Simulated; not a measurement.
Isolated molecules relaxed with PBE0-D4/def2-TZVP; ΔE leaves out vibrations. CCSD(T)/CBS adds triple-zeta CCSD(T) − MP2 to the extrapolated MP2 energy (def2 sets, frozen cores). Functionals use def2-TZVPP. B3LYP here is the variant with VWN-RPA as its local correlation; programs differ in this. HSE06 is defined as in plane-wave codes. def2 core potentials past Kr. For Se, Te outer-core shells are correlated without core-valence functions, which leaves a few kJ/mol of doubt a bond. Scalar relativity is left out up to krypton. Each species was taken in one conformer, which may not be the lowest.

`NC[Se][SiH3]` + `OB(O)[TeH]` → `OB(O)[Te][SiH3]` + `NC[SeH]`  (ligand exchange at the Si–Se bond)

`NC[Se][SiH3]`:

Cartesian coordinates in Å:
```
N 1.294 0.089 -0.445
C 0.218 0.752 -1.132
Se -1.202 1.235 0.146
Si -1.059 -0.739 1.272
H 1.796 0.726 0.159
H 1.947 -0.332 -1.094
H 0.474 1.690 -1.638
H -0.216 0.069 -1.862
H -1.035 -1.876 0.318
H 0.093 -0.822 2.200
H -2.310 -0.791 2.076
```

`OB(O)[TeH]`:

Cartesian coordinates in Å:
```
O 0.384 -1.324 0.427
B -0.143 -0.078 0.421
O -0.785 0.320 1.545
Te 0.011 1.275 -1.314
H 0.830 -1.571 -0.383
H -1.152 1.203 1.524
H 0.854 0.174 -2.220
```

`OB(O)[Te][SiH3]`:

Cartesian coordinates in Å:
```
O 0.546 -1.328 -0.881
B -0.553 -1.389 -0.090
O -1.310 -2.510 -0.059
Te -1.262 0.214 1.234
Si 0.352 1.925 0.433
H 1.047 -0.510 -0.806
H -0.957 -3.202 -0.629
H 0.846 2.727 1.579
H 1.523 1.239 -0.194
H -0.233 2.834 -0.585
```

`NC[SeH]`:

```xyz
8

N     0.554   -0.958   -0.404
C     0.322    0.375    0.087
Se   -0.920    0.399    1.603
H     1.271   -0.955   -1.121
H    -0.288   -1.355   -0.801
H    -0.073    1.099   -0.634
H     1.254    0.778    0.487
H    -2.119    0.617    0.784
```

```csv
level,ΔE (kJ/mol),difference from CCSD(T)/CBS
LDA (SPW92),1.3,-1.2
PBE-D4,1.3,-1.2
revPBE-D4,4.4,1.9
BLYP-D4,3.6,1.1
r2SCAN-D4,4.7,2.2
B97M-V,6.1,3.6
PBE0-D4,1.5,-1.0
B3LYP-D4,3.0,0.5
r2SCANh-D4,4.3,1.8
HSE06-D4,1.2,-1.3
BHLYP-D4,2.7,0.2
CAM-B3LYP-D4,3.6,1.1
ωB97X-V,4.2,1.7
ωB97M-V,5.4,2.9
PBE,0.1,-2.4
revPBE,-0.3,-2.8
BLYP,0.5,-2.0
r2SCAN,4.5,2.0
PBE0,0.6,-1.9
B3LYP,1.1,-1.4
r2SCAN0,3.4,0.9
HSE06,0.4,-2.1
BHLYP,2.3,-0.2
CAM-B3LYP,2.8,0.3
LC-ωPBE,3.4,0.9
RPA@PBE/def2-TZVPP,5.0,2.5
HF/def2-SVP,4.1,1.6
CCSD/def2-SVP,4.1,1.6
CCSD(T)/def2-SVP,4.2,1.7
HF/def2-TZVPP,4.3,1.8
MP2/def2-TZVPP,3.1,0.6
SCS-MP2/def2-TZVPP,4.4,1.9
CCSD/def2-TZVPP,4.5,2.0
CCSD(T)/def2-TZVPP,4.3,1.8
HF/def2-QZVPP,3.6,1.1
MP2/def2-QZVPP,1.8,-0.7
SCS-MP2/def2-QZVPP,3.0,0.5
HF/CBS(def2),3.5,1.0
MP2/CBS(def2),1.3,-1.2
CCSD/CBS(def2),2.7,0.2
CCSD(T)/CBS,2.5,0
```

Largest T1 diagnostic among the species: 0.012.

Leaving LDA and LC-ωPBE aside and taking each functional with its dispersion term where it has one, the values spread over 4.9 kJ/mol, from HSE06-D4 to B97M-V.

CCSD(T)/CBS has its own doubt, a few kJ/mol and more with outer-core shells, so smaller differences from it don't rank the levels.

Wall times of runs on species here (7 to 11 atoms): revPBE-D4/def2-TZVPP single point (4 runs), 1.8 to 2.4 s each; LC-wPBE/def2-TZVPP single point (3 runs), 2.5 to 3.1 s each; CAM-B3LYP-D4/def2-TZVPP single point (4 runs), 3 to 3.9 s each; CCSD(T)/def2-SVP single point (4 runs), 4.2 to 8 s each; wB97M-V/def2-TZVPP single point (4 runs), 9.5 to 13 s each; CCSD(T)/def2-TZVPP single point (4 runs), 85 s to 3.4 min each. They ran on 2 to 4 threads of various AMD EPYC and Arm Neoverse processors (where recorded). Some hosts were shared, so the times are rough. The program was a development build.
